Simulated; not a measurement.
Gas-phase electronic energies from the program, PBE0-D4/def2-TZVP geometries. CCSD(T)/CBS adds triple-zeta CCSD(T) − MP2 to the extrapolated MP2 energy (def2 sets, frozen cores). DFT in def2-TZVPP. B3LYP here is the variant with VWN-RPA as its local correlation; programs differ in this. Scalar relativity is left out up to krypton. Each species was taken in one conformer, which may not be the lowest.

Reaction (ligand exchange at a B–C bond): `B[CH](C)[ZnH]` + `OCO[SiH3]` → `BOCO[SiH3]` + `C[CH2][ZnH]`

`B[CH](C)[ZnH]`:

```xyz
11

B    -1.347   -0.524   -0.145
C    -0.160    0.324   -0.424
C     1.219   -0.191   -0.777
Zn   -0.301    0.653    1.608
H    -2.430   -0.012    0.009
H    -1.232   -1.705    0.059
H    -0.330    1.363   -0.734
H     2.039    0.402   -0.358
H     1.353   -0.172   -1.864
H     1.349   -1.226   -0.455
H    -0.161    1.087    3.082
```

`OCO[SiH3]`:

```xyz
10

O     2.071    1.014   -0.099
C     1.067    0.093   -0.326
O    -0.112    0.494    0.325
Si   -1.557   -0.282    0.185
H     2.239    1.051    0.847
H     1.348   -0.910    0.030
H     0.919    0.066   -1.411
H    -2.519    0.476    1.015
H    -2.002   -0.314   -1.235
H    -1.454   -1.687    0.670
```

`BOCO[SiH3]`:

Z-matrix (Å, degrees):
```
C
O 1 1.412
O 1 1.381 2 110.5
H 1 1.096 2 106.6 3 120.7
H 1 1.094 2 110.0 3 -119.4
B 2 1.345 1 121.7 3 107.8
Si 3 1.657 1 123.5 2 58.5
H 6 1.201 2 119.9 1 2.5
H 6 1.195 2 116.9 1 -178.1
H 7 1.483 3 111.9 1 -79.4
H 7 1.481 3 105.5 1 161.2
H 7 1.488 3 109.4 1 42.0
```

`C[CH2][ZnH]`:

```xyz
9

C     1.048   -0.422    0.151
C    -0.032    0.599   -0.208
Zn   -1.876   -0.019   -0.003
H     0.974   -0.747    1.193
H     2.055   -0.014    0.016
H     0.983   -1.321   -0.467
H     0.095    0.930   -1.245
H     0.087    1.501    0.403
H    -3.334   -0.508    0.160
```

| level | ΔE (kJ/mol) | difference from CCSD(T)/CBS |
| --- | --- | --- |
| PBE-D4 | -78.7 | 8.0 |
| PBE0-D4 | -79.8 | 6.9 |
| B3LYP-D4 | -94.6 | -7.9 |
| ωB97X-V | -93.1 | -6.4 |
| B2PLYP | -94.6 | -7.9 |
| PBE0 | -80.3 | 6.4 |
| B3LYP | -96.0 | -9.3 |
| HF/def2-TZVPP | -108.2 | -21.5 |
| MP2/def2-TZVPP | -87.1 | -0.4 |
| SCS-MP2/def2-TZVPP | -92.5 | -5.8 |
| CCSD/def2-TZVPP | -90.7 | -4.0 |
| CCSD(T)/def2-TZVPP | -87.3 | -0.6 |
| HF/def2-QZVPP | -108.4 | -21.7 |
| MP2/def2-QZVPP | -86.9 | -0.2 |
| SCS-MP2/def2-QZVPP | -92.3 | -5.6 |
| CCSD/CBS(def2) | -90.2 | -3.5 |
| CCSD(T)/CBS | -86.7 | 0 |

Largest T1 diagnostic among the species: 0.014.

In def2-TZVPP, CCSD(T) changes the Hartree–Fock value by +20.9 kJ/mol (the triples alone add +3.4 kJ/mol) and MP2 by +21.1 kJ/mol.

Wall times of runs on species here (9 to 12 atoms): PBE-D4/def2-TZVPP single point (4 runs), 1.8 to 3.2 s each; PBE0-D4/def2-TZVPP single point (4 runs), 2 to 3.5 s each; wB97X-V/def2-TZVPP single point (4 runs), 5.5 to 10 s each; MP2/def2-QZVPP single point (2 runs), 18 to 26 s each; CCSD(T)/def2-TZVPP single point (2 runs), 2.1 to 2.2 min each; PBE0-D4/def2-TZVP vibrational analysis (3 runs), 71 s to 3.2 min each. They ran on 2 to 4 threads of Arm Neoverse V1 or Arm Neoverse V2 (where recorded). Some hosts were shared with other jobs. The program was a development build.
